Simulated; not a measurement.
Neutral hafnium, configuration [Xe] 4f14 5d2 6s2. Method: Dirac Kohn-Sham, PBEsol, spin-unpolarised, spherical densities, finite nucleus; open shells fill j = l - 1/2 first; Fermi nuclear charge, rms radius 5.347 fm; computed with a radial shooting solver on a logarithmic mesh with Libxc functionals.

Normalised radial functions P(r) = r R(r) (large component), r in bohr:

```
   r/bohr * 5s1/2, o 5p1/2, + 4f5/2 (the largest magnitude, 1.21, reaches the edge; | marks zero, & curves that meet)
0.0008086                             &*
 0.001105                             &*
 0.001497                             & *
 0.002045                             & *
 0.002772                             &  *
 0.003787                             +o *
 0.005132                             +o  *
 0.007011                             +o  *
 0.009502                             + o *
  0.01298                             +  &
  0.01759                             + * o
  0.02384                             &    o
  0.03257                          *  +    o
  0.04415                       *     +    o
  0.06031                       *     |+ o
  0.08174                           *o| +
   0.1117                       o     |   +*
   0.1513                     o       |       +*
   0.2068                          o  |    *         +
   0.2802                      *      |      o              +
   0.3828                *            |           o              +
   0.5188                         *   |   o                      +
   0.7088                  o          |             *        +
   0.9606       o                     |               +       *
    1.312        o                    |        +          *
    1.779                o            |    +    *
     2.43                        o    | +*
    3.293                            o|&
    4.499                             &
    6.097                             &
    8.329                             &
    11.29                             &
```

5s1/2: eigenvalue -66.586 eV, 4 radial nodes at r = 0.0227, 0.0906, 0.236, 0.555 bohr, <r> = 1.14 bohr, 90 % of the charge inside 1.64 bohr. 5p1/2: eigenvalue -40.926 eV, 3 radial nodes at r = 0.0765, 0.227, 0.569 bohr, <r> = 1.27 bohr, 90 % of the charge inside 1.86 bohr. 4f5/2: eigenvalue -17.498 eV, 0 radial nodes, <r> = 0.671 bohr, 90 % of the charge inside 1.14 bohr.

Run time: the calculation behind this took 0.21 s of wall time on one thread (processor not recorded).
